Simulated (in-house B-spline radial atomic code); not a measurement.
Ionisation energies along the 49-electron series, configuration [Kr] 4d10 4f3, as differences of self-consistent energies. NIST's values go from ground level to ground level; the uncertainty of those that are theory runs from under 0.1 % in few-electron ions to several per cent in heavy many-electron ones. Computed with an all-electron radial atomic-structure program (B-spline basis): non-relativistic Hartree-Fock, average of the configuration, point nuclei.

This level leaves out relativity, spin-orbit splitting included, which matters for heavy ions.

```tsv
ion	configuration after	ionisation energy (eV)	IE/(q+1)² (eV)	-ε less Coulomb ΔSCF (eV)	tabulated value (eV)	tabulated kind	computed minus tabulated (eV)
Yb21+	[Kr] 4d10 4f2	577.0	1.1922	2.2452	580	tabulated theory	-3.0
Lu22+	[Kr] 4d10 4f2	626.8	1.1849	2.2745	630	tabulated theory	-3.2
Hf23+	[Kr] 4d10 4f2	678.4	1.1778	2.3018	690	tabulated theory	-11.6
Ta24+	[Kr] 4d10 4f2	731.8	1.1709	2.3274	750	tabulated theory	-18.2
W25+	[Kr] 4d10 4f2	787.0	1.1642	2.3515	784.4	semi-empirical	2.6
Re26+	[Kr] 4d10 4f2	843.9	1.1576	2.3741	860	tabulated theory	-16.1
Os27+	[Kr] 4d10 4f2	902.6	1.1513	2.3954	920	tabulated theory	-17.4
Ir28+	[Kr] 4d10 4f2	963.0	1.1451	2.4156	980	tabulated theory	-17.0
Pt29+	[Kr] 4d10 4f2	1025.3	1.1392	2.4346	1040	tabulated theory	-14.7
Au30+	[Kr] 4d10 4f2	1089.2	1.1334	2.4527	1100	tabulated theory	-10.8
Hg31+	[Kr] 4d10 4f2	1154.9	1.1279	2.4699	1160	tabulated theory	-5.1
Tl32+	[Kr] 4d10 4f2	1222.4	1.1225	2.4862	1230	tabulated theory	-7.6
Pb33+	[Kr] 4d10 4f2	1291.6	1.1173	2.5018	1300	tabulated theory	-8.4
Bi34+	[Kr] 4d10 4f2	1362.5	1.1123	2.5166	1380	tabulated theory	-17.5
Po35+	[Kr] 4d10 4f2	1435.2	1.1074	2.5308	1440	tabulated theory	-4.8
At36+	[Kr] 4d10 4f2	1509.6	1.1027	2.5444	1510	tabulated theory	-0.4
Rn37+	[Kr] 4d10 4f2	1585.7	1.0982	2.5573	1590	tabulated theory	-4.3
Fr38+	[Kr] 4d10 4f2	1663.6	1.0938	2.5698	1670	tabulated theory	-6.4
Ra39+	[Kr] 4d10 4f2	1743.2	1.0895	2.5817	1750	tabulated theory	-6.8
```

Timing: 38 timed runs behind this took 0.05 to 0.11 s of wall time each (median 0.09 s), on one thread (processor not recorded).
